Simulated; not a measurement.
Oligo(dimethylsilane): gap (eV) against size, from the program at PBE0-D4/def2-SVP, gas phase, singlets. n counts repeat units. The structures are stationary points that may keep the symmetry of their start.

| species | geometry | n | 1/n | gap (eV) |
| --- | --- | --- | --- | --- |
| C[Si](C)(C)[Si](C)(C)[Si](C)(C)C | PBE-D4/def2-SVP | 3 | 0.333 | 7.24 |
| C[Si](C)(C)[Si](C)(C)[Si](C)(C)[Si](C)(C)C | PBE-D4/def2-SVP | 4 | 0.250 | 6.63 |
| C[Si](C)(C)[Si](C)(C)[Si](C)(C)[Si](C)(C)[Si](C)(C)C | PBE-D4/def2-SVP | 5 | 0.200 | 6.40 |
| C[Si](C)(C)[Si](C)(C)[Si](C)(C)[Si](C)(C)[Si](C)(C)[Si](C)(C)C | PBE-D4/def2-SVP | 6 | 0.167 | 6.36 |
| C20H60Si9 | PBE-D4/def2-SVP | 9 | 0.111 | 6.12 |

Q: Fit a straight line in 1/n and predict the value for C[Si](C)(C)[Si](C)(C)[Si](C)(C)[Si](C)(C)[Si](C)(C)[Si](C)(C)[Si](C)(C)C (n = 7, PBE-D4/def2-SVP geometry).

A: With x = 1/n and y = gap (eV): mean x = 0.2122, mean y = 6.55; Σ(x − x̄)(y − ȳ) = 0.1403, Σ(x − x̄)² = 0.02845; slope b = 4.931, intercept a = ȳ − b·x̄ = 5.504. The residuals of the fitted rows reach 0.11. At x = 0.143 the line gives 5.504 + (4.931 × 0.143) = 6.21; the run gave 6.06, 0.15 less than the line. R² of the fitted rows is 0.95. The intercept, 5.504 eV, is the line's value for infinite size, a rough extrapolation from members this small. The gap is the Kohn–Sham HOMO–LUMO difference.

Timing: 23 timed runs behind this (inputs of 35 to 89 atoms) took 4.6 s to 1.9 min of wall time each (median 21 s), on 2 to 6 threads of AMD EPYC 7R13 or Intel Xeon at 2.5 GHz, plus one NVIDIA H100 GPU for 17 of the runs. The hosts and some GPUs were shared, and the program was a development build.
